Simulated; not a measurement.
Consider the cleavage of the Si–Al bond: `[SiH3][CH2][AlH][SiH2]Cl` + `BN[SiH2][SiH3]` → `BN([SiH2][SiH3])[SiH2]Cl` + `[AlH2][CH2][SiH3]`.

Isolated molecules relaxed with PBE0-D4/def2-TZVP; ΔE leaves out vibrations. CCSD(T)/CBS adds triple-zeta CCSD(T) − MP2 to the extrapolated MP2 energy (def2 sets, frozen cores). Functionals use def2-TZVPP. B3LYP here is the variant with VWN-RPA as its local correlation; programs differ in this. One conformer a species, not always the lowest. Close contacts that the SMILES don't draw, and that count in the energies: Cl···Al 2.50 Å in `[SiH3][CH2][AlH][SiH2]Cl`.

CCSD(T)/CBS gives -0.58 eV.

Task: Another level gave -0.61 eV. Which?
A. CCSD/def2-TZVPP
B. r2SCAN/def2-TZVPP
C. B3LYP/def2-TZVPP
D. ωB97M-V/def2-TZVPP

Result: A. CCSD/def2-TZVPP -0.61, r2SCAN -0.43, ωB97M-V -0.55, B3LYP -0.50 eV.

Largest T1 diagnostic among the species: 0.013.

From PBE to PBE0 (25 % exact exchange), in def2-TZVPP and without D4, ΔE moves by −0.11 eV. The D4 term adds −0.06 eV with B3LYP and −0.03 eV with PBE0; it sums over pairs of atoms, weighted by their polarisabilities, and B3LYP, whose exchange is more repulsive, gets the larger term.

CCSD(T)/CBS has its own doubt, a few kJ/mol and more with outer-core shells, so smaller differences from it don't rank the levels.

Wall-clock times of runs on species here (10 to 15 atoms): PBE0-D4/def2-TZVPP single point (4 runs), 1.7 to 6.5 s each on 2 to 4 threads, plus one NVIDIA H100 GPU for one of the runs; PBE0-D4/def2-TZVP vibrational analysis (2 runs), 61 s to 2 min each on 2 to 4 threads. They ran on various AMD EPYC, Arm Neoverse and Intel Xeon processors. The hosts and some GPUs were shared, and the program was a development build.
